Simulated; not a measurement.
Born–Oppenheimer molecular dynamics of F₂GeH₂ (5 atoms, charge 0, multiplicity 1). It starts at the highest image of a converged band. Of that band: Neighbouring images differ by up to 1.7 eV, so the band resolves the path poorly. A vibrational analysis at the climbing image gives one clearly imaginary mode, 1301i cm⁻¹: a first-order saddle point.

Level of theory: RKS B3LYP/def2-SVP.

```
ensemble                      : NVE (velocity Verlet)
time step                     : 0.5 fs
steps asked                   : 200
starting velocities drawn for : 300 K
seed                          : 11308
```

Frames 0.5 fs apart, positions in Å.

Velocities at 85 fs (Å/ps):

```
Ge -2.52 -0.70 -5.31
F 7.56 2.58 20.16
H -2.77 2.63 -31.26
F 1.60 0.84 2.05
H 11.65 -16.92 -4.98
```

```xyz
5
Properties=species:S:1:pos:R:3 time_fs=85 energy_less_start_eV=-0.562 T=1746
Ge 0.092 -0.138 -0.711
F 1.557 0.148 2.745
H 0.809 0.066 2.266
F -0.762 1.373 -0.373
H -0.924 -0.915 0.259
5
Properties=species:S:1:pos:R:3 time_fs=85.5 energy_less_start_eV=-0.591 T=1816
Ge 0.091 -0.139 -0.714
F 1.561 0.150 2.755
H 0.805 0.067 2.250
F -0.762 1.373 -0.372
H -0.918 -0.924 0.256
5
Properties=species:S:1:pos:R:3 time_fs=86 energy_less_start_eV=-0.589 T=1814
Ge 0.090 -0.139 -0.717
F 1.565 0.151 2.766
H 0.799 0.068 2.232
F -0.761 1.373 -0.371
H -0.912 -0.933 0.255
5
Properties=species:S:1:pos:R:3 time_fs=86.5 energy_less_start_eV=-0.562 T=1746
Ge 0.088 -0.139 -0.719
F 1.569 0.152 2.776
H 0.795 0.069 2.217
F -0.760 1.374 -0.370
H -0.906 -0.944 0.253
5
Properties=species:S:1:pos:R:3 time_fs=87 energy_less_start_eV=-0.523 T=1649
Ge 0.087 -0.140 -0.722
F 1.572 0.154 2.786
H 0.793 0.071 2.204
F -0.759 1.374 -0.369
H -0.900 -0.955 0.252
5
Properties=species:S:1:pos:R:3 time_fs=87.5 energy_less_start_eV=-0.491 T=1568
Ge 0.086 -0.140 -0.725
F 1.576 0.155 2.795
H 0.796 0.073 2.195
F -0.758 1.375 -0.368
H -0.893 -0.967 0.252
5
Properties=species:S:1:pos:R:3 time_fs=88 energy_less_start_eV=-0.477 T=1533
Ge 0.085 -0.140 -0.727
F 1.579 0.156 2.805
H 0.803 0.076 2.191
F -0.757 1.375 -0.367
H -0.887 -0.979 0.252
5
Properties=species:S:1:pos:R:3 time_fs=88.5 energy_less_start_eV=-0.486 T=1556
Ge 0.083 -0.141 -0.730
F 1.582 0.157 2.814
H 0.817 0.079 2.193
F -0.756 1.376 -0.366
H -0.880 -0.991 0.252
5
Properties=species:S:1:pos:R:3 time_fs=89 energy_less_start_eV=-0.515 T=1629
Ge 0.082 -0.141 -0.733
F 1.585 0.158 2.823
H 0.835 0.083 2.199
F -0.755 1.376 -0.365
H -0.873 -1.004 0.252
5
Properties=species:S:1:pos:R:3 time_fs=89.5 energy_less_start_eV=-0.553 T=1724
Ge 0.081 -0.141 -0.735
F 1.587 0.159 2.832
H 0.858 0.087 2.210
F -0.754 1.377 -0.364
H -0.866 -1.017 0.253
5
Properties=species:S:1:pos:R:3 time_fs=90 energy_less_start_eV=-0.582 T=1795
Ge 0.079 -0.141 -0.738
F 1.589 0.161 2.840
H 0.884 0.092 2.224
F -0.753 1.377 -0.363
H -0.859 -1.030 0.254
5
Properties=species:S:1:pos:R:3 time_fs=90.5 energy_less_start_eV=-0.585 T=1801
Ge 0.078 -0.142 -0.741
F 1.591 0.162 2.849
H 0.911 0.097 2.240
F -0.752 1.377 -0.362
H -0.851 -1.043 0.255
```

Of the whole run (100 fs, mean temperature of the second half 2017 K): The conserved energy stayed within 0.57 meV per atom of its start (net change 0.28 meV per atom), so the integration is sound. The kinetic energy rose, since the run started high on the potential surface and went downhill. It ends in pieces (FGeH + FH), so much of that is their flight and rotation, not heat. A run of 0.1 ps of so small a system gives no equilibrium averages. The orbitals stay closed-shell, which can raise the energy where a bond breaks towards radicals; this wasn't checked here.

Run time: 6 min on 1 thread of Arm Neoverse V2, on a shared host, peak memory 0.13 GiB.
